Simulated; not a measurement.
A relaxation, step by step

C$_{2}$H$_{9}$FSi, singlet, PBE0-D4/def2-TZVP. Settings:

```yaml
hamiltonian: {xc: pbe0, dispersion: d4}
relax: {f_tol: 0.005, max_steps: 200}
```

Start, a step off a saddle point along its unstable mode:

```json
{"atom": "Si1", "x (Å)": "0.1838", "y (Å)": "0.4099", "z (Å)": "0.4276"}
{"atom": "H2", "x (Å)": "1.7348", "y (Å)": "-0.5841", "z (Å)": "0.0070"}
{"atom": "C3", "x (Å)": "-0.5012", "y (Å)": "-1.3917", "z (Å)": "0.6855"}
{"atom": "C4", "x (Å)": "-0.5534", "y (Å)": "0.9826", "z (Å)": "-1.1622"}
{"atom": "H5", "x (Å)": "-0.1903", "y (Å)": "0.9994", "z (Å)": "1.7197"}
{"atom": "H6", "x (Å)": "1.9514", "y (Å)": "0.0325", "z (Å)": "0.0949"}
{"atom": "F7", "x (Å)": "1.5699", "y (Å)": "1.5232", "z (Å)": "0.4057"}
{"atom": "H8", "x (Å)": "-0.4292", "y (Å)": "-2.0651", "z (Å)": "-0.1781"}
{"atom": "H9", "x (Å)": "-1.5827", "y (Å)": "-1.2940", "z (Å)": "0.9066"}
{"atom": "H10", "x (Å)": "-0.0795", "y (Å)": "-1.9196", "z (Å)": "1.5478"}
{"atom": "H11", "x (Å)": "-0.3151", "y (Å)": "2.0379", "z (Å)": "-1.2858"}
{"atom": "H12", "x (Å)": "-0.1494", "y (Å)": "0.4302", "z (Å)": "-2.0159"}
{"atom": "H13", "x (Å)": "-1.6389", "y (Å)": "0.8388", "z (Å)": "-1.1529"}
```

```
step  energy less the last (meV)  largest force component (eV/Å)
   1                      2294.5                           5.536
   3                      1041.6                           1.320
   5                       426.4                           1.861
   7                        81.5                           0.279
   9                        22.6                           0.204
  11                        11.3                           0.211
  13                         4.6                           0.125
  15                         2.4                           0.087
  17                         1.5                           0.034
  19                         1.2                           0.025
  21                         1.0                           0.015
  23                         0.7                           0.035
  25                         0.3                           0.066
  27                         0.0                           0.024
  29                         0.0                           0.004
  30                         0.0                           0.002
```

Step 3, positions (Å) and forces (eV/Å):

| atom | x | y | z | Fx | Fy | Fz |
| --- | --- | --- | --- | --- | --- | --- |
| Si1 | 0.069 | 0.512 | 0.505 | 0.369 | 0.714 | -0.183 |
| H2 | 1.814 | -0.905 | -0.084 | 0.674 | 0.520 | -0.117 |
| C3 | -0.427 | -1.314 | 0.701 | 0.403 | 0.162 | 0.003 |
| C4 | -0.605 | 1.024 | -1.147 | -0.123 | 0.039 | 0.027 |
| H5 | -0.454 | 1.100 | 1.738 | -0.490 | 0.268 | 0.213 |
| H6 | 2.110 | -0.187 | -0.014 | 0.095 | -1.320 | -0.328 |
| F7 | 1.498 | 1.410 | 0.521 | -0.906 | -0.760 | 0.273 |
| H8 | -0.295 | -1.936 | -0.192 | 0.062 | 0.181 | 0.078 |
| H9 | -1.505 | -1.238 | 0.895 | 0.014 | 0.017 | 0.016 |
| H10 | 0.014 | -1.837 | 1.553 | 0.028 | 0.087 | 0.000 |
| H11 | -0.393 | 2.078 | -1.331 | -0.084 | 0.019 | -0.043 |
| H12 | -0.143 | 0.439 | -1.952 | 0.004 | 0.027 | 0.122 |
| H13 | -1.682 | 0.853 | -1.194 | -0.045 | 0.044 | -0.060 |

Last step (30):

```
13
angstrom
Si -0.2973 0.6113 0.6578
H 2.7934 -1.1265 -1.1837
C -0.6253 -1.1859 0.9869
C -0.6000 1.0848 -1.1114
H -1.0993 1.4667 1.5737
H 2.6746 -0.6246 -0.6435
F 1.2484 0.9085 0.9980
H -0.0199 -1.8207 0.3352
H -1.6781 -1.4214 0.8075
H -0.3951 -1.4425 2.0235
H -0.3578 2.1361 -1.2824
H 0.0077 0.4796 -1.7888
H -1.6513 0.9345 -1.3728
```

The run took about 2 min on 4 CPU threads of an Arm Neoverse N1 (shared host).
